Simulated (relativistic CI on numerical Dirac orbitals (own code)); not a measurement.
Forbidden lines of At29+

These numbers are calculated, not measured: Dirac-Coulomb-Breit CI, KLI orbitals optimised for each configuration, model QED (radiative potential, 1s self-energy scaled to tabulated hydrogen-like ionisation energies), unscaled Slater integrals (own radial code, finite nucleus).

CI space (outside the closed core [Ar] 3d10): 4s2.4p6.4d10.4f10, 4s2.4p6.4d10.4f9.5s, 4s2.4p6.4d9.4f11, 4s2.4p6.4d10.4f8.5s2, 4s2.4p6.4d8.4f12, 4s2.4p5.4d10.4f11, 4s.4p6.4d10.4f11, 4s2.4p6.4d10.4f9.6s, 4s2.4p4.4d10.4f12, 4p6.4d10.4f12, 4s.4p6.4d9.4f12, 4s.4p5.4d10.4f12. Levels of other configurations are missing.

| λ vac (Å) | Lower | Upper | Type | A (s⁻¹) | E lower (eV) | E upper (eV) |
| --- | --- | --- | --- | --- | --- | --- |
| 918.26 | 4s2.4p6.4d10.4f10 5I_8 [1] | 4s2.4p6.4d10.4f10 3K_7 [18] | M1 | 6.78e+02 | 0.0000 | 13.5020 |
| 966.98 | 4s2.4p6.4d10.4f10 5I_8 [1] | 4s2.4p6.4d10.4f10 3L_9 [16] | M1 | 4.44e+02 | 0.0000 | 12.8218 |
| 1107.9 | 4s2.4p6.4d10.4f10 3G_5 [2] | 4s2.4p6.4d10.4f10 5G_5 [24] | M1 | 1.15e+03 | 4.8908 | 16.0819 |
| 1223.2 | 4s2.4p6.4d10.4f10 3G_5 [2] | 4s2.4p6.4d10.4f10 3H_6 [21] | M1 | 4.94e+02 | 4.8908 | 15.0268 |
| 1238.4 | 4s2.4p6.4d10.4f10 5I_7 [4] | 4s2.4p6.4d10.4f10 3K_6 [23] | M1 | 1.53e+03 | 5.9637 | 15.9757 |
| 1278.1 | 4s2.4p6.4d10.4f10 5I_8 [1] | 4s2.4p6.4d10.4f10 3K_8 [8] | M1 | 4.24e+03 | 0.0000 | 9.7006 |
| 1307.7 | 4s2.4p6.4d10.4f10 3H_6 [5] | 4s2.4p6.4d10.4f10 5G_5 [24] | M1 | 2.24e+02 | 6.6011 | 16.0819 |
| 1322.5 | 4s2.4p6.4d10.4f10 3H_6 [5] | 4s2.4p6.4d10.4f10 3K_6 [23] | M1 | 1.87e+02 | 6.6011 | 15.9757 |
| 1355.1 | 4s2.4p6.4d10.4f10 3G_5 [2] | 4s2.4p6.4d10.4f10 5I_4 [19] | M1 | 2.88e+02 | 4.8908 | 14.0402 |
| 1368.0 | 4s2.4p6.4d10.4f10 5I_7 [4] | 4s2.4p6.4d10.4f10 3H_6 [21] | M1 | 6.96e+03 | 5.9637 | 15.0268 |
| 1453.2 | 4s2.4p6.4d10.4f10 3D_2 [3] | 4s2.4p6.4d10.4f10 3F_3 [20] | M1 | 3.67e+02 | 5.8227 | 14.3545 |
| 1521.2 | 4s2.4p6.4d10.4f10 3F_4 [6] | 4s2.4p6.4d10.4f10 3F_3 [25] | M1 | 6.79e+02 | 8.3665 | 16.5167 |
| 1600.6 | 4s2.4p6.4d10.4f10 3G_5 [2] | 4s2.4p6.4d10.4f10 5G_5 [15] | M1 | 2.83e+02 | 4.8908 | 12.6371 |
| 1607.0 | 4s2.4p6.4d10.4f10 3F_4 [6] | 4s2.4p6.4d10.4f10 5G_5 [24] | M1 | 1.51e+02 | 8.3665 | 16.0819 |
| 1644.7 | 4s2.4p6.4d10.4f10 5I_7 [4] | 4s2.4p6.4d10.4f10 3K_7 [18] | M1 | 6.63e+02 | 5.9637 | 13.5020 |
| 1677.6 | 4s2.4p6.4d10.4f10 3F_4 [7] | 4s2.4p6.4d10.4f10 3F_3 [25] | M1 | 8.25e+02 | 9.1261 | 16.5167 |
| 1721.0 | 4s2.4p6.4d10.4f10 3D_2 [3] | 4s2.4p6.4d10.4f10 3F_2 [17] | M1 | 1.66e+03 | 5.8227 | 13.0268 |
| 1796.6 | 4s2.4p6.4d10.4f10 3H_6 [5] | 4s2.4p6.4d10.4f10 3K_7 [18] | M1 | 2.86e+02 | 6.6011 | 13.5020 |
| 2011.8 | 4s2.4p6.4d10.4f10 3G_5 [2] | 4s2.4p6.4d10.4f10 3G_4 [12] | M1 | 3.08e+03 | 4.8908 | 11.0535 |
| 2034.3 | 4s2.4p6.4d10.4f10 5I_5 [9] | 4s2.4p6.4d10.4f10 5G_5 [24] | M1 | 5.61e+02 | 9.9873 | 16.0819 |
| 2049.3 | 4s2.4p6.4d10.4f10 3G_5 [2] | 4s2.4p6.4d10.4f10 5G_6 [11] | M1 | 4.47e+02 | 4.8908 | 10.9409 |
| 2054.1 | 4s2.4p6.4d10.4f10 3H_6 [5] | 4s2.4p6.4d10.4f10 5G_5 [15] | M1 | 1.50e+03 | 6.6011 | 12.6371 |
| 2059.2 | 4s2.4p6.4d10.4f10 3D_2 [3] | 4s2.4p6.4d10.4f10 3D_1 [14] | M1 | 2.83e+03 | 5.8227 | 11.8437 |
| 2070.4 | 4s2.4p6.4d10.4f10 5I_5 [9] | 4s2.4p6.4d10.4f10 3K_6 [23] | M1 | 2.56e+02 | 9.9873 | 15.9757 |
| 2070.5 | 4s2.4p6.4d10.4f10 3F_4 [6] | 4s2.4p6.4d10.4f10 3F_3 [20] | M1 | 1.38e+03 | 8.3665 | 14.3545 |
| 2079.0 | 4s2.4p6.4d10.4f10 5I_8 [1] | 4s2.4p6.4d10.4f10 5I_7 [4] | M1 | 4.35e+03 | 0.0000 | 5.9637 |
| 2132.8 | 4s2.4p6.4d10.4f10 3D_2 [3] | 4s2.4p6.4d10.4f10 5F_3 [13] | M1 | 1.19e+03 | 5.8227 | 11.6360 |
| 2185.2 | 4s2.4p6.4d10.4f10 3F_4 [6] | 4s2.4p6.4d10.4f10 5I_4 [19] | M1 | 3.04e+02 | 8.3665 | 14.0402 |
| 2269.4 | 4s2.4p6.4d10.4f10 3G_4 [12] | 4s2.4p6.4d10.4f10 3F_3 [25] | M1 | 3.25e+02 | 11.0535 | 16.5167 |
| 2371.4 | 4s2.4p6.4d10.4f10 3F_4 [7] | 4s2.4p6.4d10.4f10 3F_3 [20] | M1 | 7.47e+02 | 9.1261 | 14.3545 |
| 2411.7 | 4s2.4p6.4d10.4f10 5G_6 [11] | 4s2.4p6.4d10.4f10 5G_5 [24] | M1 | 1.80e+03 | 10.9409 | 16.0819 |
| 2432.7 | 4s2.4p6.4d10.4f10 3G_5 [2] | 4s2.4p6.4d10.4f10 5I_5 [9] | M1 | 1.05e+03 | 4.8908 | 9.9873 |
| 2457.6 | 4s2.4p6.4d10.4f10 3D_2 [3] | 4s2.4p6.4d10.4f10 5S_2 [10] | M1 | 7.78e+02 | 5.8227 | 10.8677 |
| 2465.7 | 4s2.4p6.4d10.4f10 3G_4 [12] | 4s2.4p6.4d10.4f10 5G_5 [24] | M1 | 4.63e+02 | 11.0535 | 16.0819 |
| 2491.0 | 4s2.4p6.4d10.4f10 5I_7 [4] | 4s2.4p6.4d10.4f10 5G_6 [11] | M1 | 1.58e+03 | 5.9637 | 10.9409 |
| 2523.0 | 4s2.4p6.4d10.4f10 3F_4 [7] | 4s2.4p6.4d10.4f10 5I_4 [19] | M1 | 1.41e+03 | 9.1261 | 14.0402 |
| 2856.9 | 4s2.4p6.4d10.4f10 3H_6 [5] | 4s2.4p6.4d10.4f10 5G_6 [11] | M1 | 3.41e+02 | 6.6011 | 10.9409 |
| 2903.2 | 4s2.4p6.4d10.4f10 3F_4 [6] | 4s2.4p6.4d10.4f10 5G_5 [15] | M1 | 2.32e+02 | 8.3665 | 12.6371 |
| 2927.4 | 4s2.4p6.4d10.4f10 3G_5 [2] | 4s2.4p6.4d10.4f10 3F_4 [7] | M1 | 2.31e+02 | 4.8908 | 9.1261 |
| 3034.5 | 4s2.4p6.4d10.4f10 5G_6 [11] | 4s2.4p6.4d10.4f10 3H_6 [21] | M1 | 2.11e+02 | 10.9409 | 15.0268 |
| 3059.2 | 4s2.4p6.4d10.4f10 5I_5 [9] | 4s2.4p6.4d10.4f10 5I_4 [19] | M1 | 6.76e+02 | 9.9873 | 14.0402 |
| 3261.5 | 4s2.4p6.4d10.4f10 3K_8 [8] | 4s2.4p6.4d10.4f10 3K_7 [18] | M1 | 3.88e+02 | 9.7006 | 13.5020 |
| 3531.3 | 4s2.4p6.4d10.4f10 3F_4 [7] | 4s2.4p6.4d10.4f10 5G_5 [15] | M1 | 1.97e+02 | 9.1261 | 12.6371 |
| 3661.4 | 4s2.4p6.4d10.4f10 3H_6 [5] | 4s2.4p6.4d10.4f10 5I_5 [9] | M1 | 6.45e+02 | 6.6011 | 9.9873 |
| 3792.1 | 4s2.4p6.4d10.4f10 3F_4 [6] | 4s2.4p6.4d10.4f10 5F_3 [13] | M1 | 4.24e+02 | 8.3665 | 11.6360 |

Terms are leading LS components. Brackets give the number of a level in order of energy, since labels repeat. The list gives strong lines, with weight on those to low levels, among the lowest 200 of 2897 levels, so that lines to higher ones, which can be the strongest, are missing. Levels whose partners in the same complex of configurations lie outside the list can be far off, and so can their lines. Rates are taken at the computed energies, electric ones in the length gauge.

At this charge energies of transitions that change n are usually good to better than 1 %, and those within a shell (Δn = 0) to a few per cent. Terms inside the open d or f shell come out 10 to 20 % too wide with unscaled integrals.

LS names give the leading component of a level, which can be under half, so a name can repeat, a term be missing and a line seem to break the LS rules.

The run behind this took 2.7 s (wall time) on one thread (processor not recorded).
